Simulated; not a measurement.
Methyldiphenylsulfonium chloride (C13H13ClS) was relaxed with r2SCAN-D4 (def2-SVP) in these states: charge -1 doublet, neutral singlet. The geometries follow in no particular order.

A:

```xyz
28

C    -2.2367   -0.0906    1.1460
S    -0.4267   -0.3540    1.2765
C     0.0195   -1.6114    0.2069
C    -0.5022   -1.7187   -1.1350
C    -0.0634   -2.7450   -1.9595
C     0.8801   -3.6978   -1.5248
C     1.3945   -3.5901   -0.1989
C     0.9853   -2.5781    0.6449
C     0.0857    1.2811    0.5134
C     1.0871    1.2500   -0.4594
C     1.5901    2.4583   -0.9515
C     1.1131    3.6735   -0.4435
C     0.1279    3.6755    0.5495
C    -0.4060    2.4777    1.0427
H    -2.4972    0.1922    0.1167
H    -2.5180    0.7125    1.8833
H    -2.6892   -1.0536    1.4218
H    -1.2281   -0.9864   -1.4991
H    -0.4683   -2.8123   -2.9766
H     1.2096   -4.5017   -2.1883
H     2.1271   -4.3206    0.1622
H     1.3886   -2.5030    1.6607
H     1.4608    0.2869   -0.8247
H     2.3573    2.4496   -1.7330
H     1.5152    4.6193   -0.8224
H    -0.2452    4.6216    0.9563
H    -1.1936    2.4982    1.8328
Cl   -2.8676    2.3671    3.3031
```

B:

| atom | x (Å) | y (Å) | z (Å) |
| --- | --- | --- | --- |
| C1 | -0.650 | -2.439 | 0.666 |
| S2 | 0.054 | -1.491 | -0.720 |
| C3 | -1.267 | -0.162 | -0.645 |
| C4 | -1.450 | 0.701 | 0.442 |
| C5 | -2.491 | 1.630 | 0.410 |
| C6 | -3.341 | 1.698 | -0.702 |
| C7 | -3.148 | 0.838 | -1.785 |
| C8 | -2.105 | -0.096 | -1.759 |
| C9 | 1.376 | -0.474 | -0.030 |
| C10 | 1.634 | 0.741 | -0.670 |
| C11 | 2.668 | 1.552 | -0.190 |
| C12 | 3.413 | 1.153 | 0.922 |
| C13 | 3.141 | -0.070 | 1.546 |
| C14 | 2.130 | -0.904 | 1.064 |
| H15 | -0.615 | -1.830 | 1.580 |
| H16 | -0.041 | -3.351 | 0.723 |
| H17 | -1.692 | -2.643 | 0.384 |
| H18 | -0.775 | 0.660 | 1.303 |
| H19 | -2.639 | 2.309 | 1.255 |
| H20 | -4.153 | 2.431 | -0.723 |
| H21 | -3.807 | 0.894 | -2.656 |
| H22 | -1.943 | -0.773 | -2.605 |
| H23 | 1.035 | 1.059 | -1.528 |
| H24 | 2.885 | 2.499 | -0.692 |
| H25 | 4.218 | 1.791 | 1.298 |
| H26 | 3.736 | -0.394 | 2.405 |
| H27 | 1.970 | -1.900 | 1.480 |
| Cl28 | 1.856 | -3.432 | -0.775 |

Q: Judge from the bond lengths which geometry belongs to which state (an estimate).

A: A is the charge -1 doublet (S2–C3 1.710 Å, S2–C9 1.876 Å, C3–C4 1.444 Å); B is the neutral singlet (S2–C3 1.876 Å, S2–C9 1.805 Å, C3–C4 1.400 Å).

At r2SCAN-D4/def2-SVP the highest occupied level of the relaxed charge -1 doublet lies above zero (up to 0.71 eV). By energy differences its removal costs 0.68 eV (each at its own geometry, to the charge 0 singlet, at PBE0-D4/def2-SVP). The charge -1 doublet has come apart into loosely held pieces.

Of two timed runs behind this (r2SCAN-D4/def2-SVP relaxation; inputs of 28 atoms), the shorter took 64 s of wall time and the longer 5.3 min, on 4 threads of Arm Neoverse V2. Launch command: `dft run in.yaml --threads 4 --pin off --events-out ev --progress --plain --max-ram 6963MiB`. The hosts were shared with other jobs. The program was a development build.
